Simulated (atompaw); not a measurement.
**Lr: variants of one PAW (atompaw) potential**

Base potential:

lawrencium, PAW, made with atompaw 4.2.0.5 (PBE, scalar-relativistic). Core [Xe] 4f14 5d10, reference 5f14 6s2 6p6 6d0 7s2 7p0.5 (charge +0.5). Waves: 6s (bound): rc 1.50 bohr; 7s (bound): rc 1.85 bohr; 6p (bound): rc 2.05 bohr; 7p (bound): rc 3.00 bohr; 6d (bound, empty): rc 3.00 bohr; 6d channel at 2.45 Ry: rc 3.00 bohr; 5f (bound): rc 0.90 bohr; 5f channel at 1.5 Ry: rc 0.90 bohr. Local part: bessel scheme, radius 2.20 bohr. Core correction: smooth core density matched at 2.65 bohr. Augmentation charge: sinc compensation charge, radius 2.60 bohr; PAW radius 3.00 bohr; waves and projectors: modrrkj vanderbiltortho.

All-electron outer shells of the reference configuration (PBE, scalar-relativistic, ld1.x):

```csv
shell,level (eV),outermost node (bohr),outermost maximum (bohr)
5p,-324.41,0.34,0.58
5d,-163.13,0.36,0.64
6s,-76.21,0.62,1.07
6p,-34.87,0.72,1.32
5f,-16.85,0.35,0.76
7s,-8.91,1.40,2.79
6d,-5.35,0.86,2.02
7p,-3.84,1.83,4.07
```

Cutoffs, loose and tight: the cutoffs (Ry, on a coarse ladder) from which the occupation-weighted sum of valence levels, in a spherical-Bessel basis at the reference potential, stays within 10 and 1 mRy of its value at 400 Ry. They see the waves, projectors and local potential, not the compensation charge or the core. A dash means not determined.

A true bound ghost makes a file unfit for plane-wave use even where its test errors are small: the radial tests pick states by their node count and pass the ghost by.

Cutoffs are not given where the Bessel-basis levels miss the radial ones by over 6 mRy, ghosts where they miss by over 20 mRy; a channel whose overlap is not positive is not tested.

```tsv
change	outcome	cutoff, loose	cutoff, tight	bound ghosts
base	generated	160 Ry	over 300 Ry	none
core correction smooth core density matched at 2.26 bohr	generated	160 Ry	over 300 Ry	none
local potential troulliermartins scheme with l = 4 at 1 Ry, radius 2.20 bohr	failed: atompaw: The overlap operator has at least one negative eigenvalue!	–	–	–
functional LDA (PW92)	generated	160 Ry	over 300 Ry	none
augmentation sinc compensation charge, radius 2.60 bohr; PAW radius 3.00 bohr; waves and projectors: custom polynom2 7 10 vanderbiltortho	generated, no UPF (negative core plus compensation charge)	–	–	not determined
local potential bessel scheme, radius 1.28 bohr	generated	160 Ry	over 300 Ry	d
core [Xe] 4f14 5d10 5f14, valence charge 11; reference 6s2 6p6 6d1 7s2 7p0; waves now 6s (bound): rc 2.15 bohr; 7s (bound): rc 1.85 bohr; 6p (bound): rc 2.40 bohr; 7p (bound): rc 3.00 bohr; 6d (bound): rc 3.00 bohr; 6d channel at 4.3 Ry: rc 3.00 bohr; local potential bessel scheme, radius 2.80 bohr; core correction smooth core density matched at 1.80 bohr; augmentation sinc compensation charge, radius 3.00 bohr; PAW radius 3.00 bohr; waves and projectors: modrrkj vanderbiltortho	generated	18 Ry	25 Ry	none
all radii scaled by about 1.18 (s 1.78, p 2.42, d 3.56, f 1.06 bohr); local potential bessel scheme, radius 2.60 bohr; augmentation sinc compensation charge, radius 3.08 bohr; PAW radius 3.56 bohr; waves and projectors: modrrkj vanderbiltortho; core correction smooth core density matched at 3.14 bohr	generated	180 Ry	260 Ry	none
reference 5f14 6s2 6p6 6d0 7s2 7p1	generated	160 Ry	over 300 Ry	none
augmentation sinc compensation charge, radius 2.76 bohr; PAW radius 3.00 bohr; waves and projectors: modrrkj vanderbiltortho	generated	160 Ry	over 300 Ry	none
```

Task: What comes out with this change to the base: augmentation sinc compensation charge, radius 2.60 bohr; PAW radius 3.00 bohr; waves and projectors: custom rrkj vanderbiltortho?

Result: outcome: generated; cutoff, loose: 260 Ry; cutoff, tight: over 300 Ry; bound ghosts: none.

Cost: 11 timed runs behind this (1 unconverged or failed) lasted 8.1 to 61 s of wall time each (median 11 s), on one thread (processor not recorded).
